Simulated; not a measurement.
Results of a calculation; reference values are marked as such.
Species: Og. Configuration: [Rn] 5f14 6d10 7s2 7p6 (a chosen configuration; the ground configuration is not known).

Level of theory: scalar-relativistic Kohn-Sham, PBEsol, spin-polarised, spherical densities, finite nucleus; Fermi nuclear charge, rms radius 6.14 fm (estimated from 0.836 A^(1/3) + 0.57 fm) (a radial shooting solver on a logarithmic mesh with Libxc functionals).

Energy parts (hartree):
part                        energy
total                  -54145.1780
kinetic                 75541.7969
electron-nucleus      -147770.8103
Hartree                 18828.3388
exchange-correlation     -744.5033

Orbitals (lengths in bohr, moments of r in powers of bohr):
orbital  occ.  eigenvalue (hartree)      <r^2>
1s          2             -8181.200  0.0001153
2s          2             -1712.944   0.001665
2p          6             -1232.357   0.001858
3s          2             -465.5691    0.01098
3p          6             -338.3520    0.01390
3d         10             -269.7554    0.01203
4s          2             -137.1322    0.04899
4p          6             -96.07799    0.06466
4d         10             -70.06104    0.07001
4f         14             -47.01900    0.06241
5s          2             -37.95452     0.1851
5p          6             -24.07787     0.2563
5d         10             -14.39067     0.3239
6s          2              -8.15297     0.7160
5f         14              -5.69067     0.4303
6p          6              -4.11660      1.115
6d         10              -1.32683      1.911
7s          2              -1.02231      3.585
7p          6              -0.26279      8.246

The highest occupied level is 7p at -7.151 eV. The density falls to 0.001 e/bohr^3 at r = 4.77 bohr. The electron density at the nucleus is 7.173e+07 e/bohr^3 (large components only). Summed over all electrons, <r^2> = 97.35 bohr^2, which gives a Langevin (diamagnetic) susceptibility term of -77.1 x 10^-6 cm^3/mol.

The run behind this took 0.38 s of wall time on one thread (processor not recorded).
